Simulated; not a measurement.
The gradient vanishes at this geometry of Cl2GeH (charge +1), reached from a start meant as [Cl2GeH]+.

```xyz
4

Cl     0.2557     0.7928    -0.0129
Ge    -0.2412    -1.4896     0.0215
Cl    -1.3885     1.9943    -0.0098
H      1.3741    -1.2974     0.0011
```
Charge +1, spin multiplicity 1.

Problem. Is this stationary point a minimum or a saddle point for PBE-D3(BJ)/def2-TZVP, restricted? Give the evidence from the Hessian.

Solution. Minimum. Harmonic wavenumbers (cm⁻¹): 104, 241, 389, 449, 619, 1809. The finite-difference Hessian keeps the D3 coordination weights fixed. Another start of this set ends 301.5 kJ/mol lower at this level (bonds 2 Cl–Ge, 1 Cl–H; Cs).
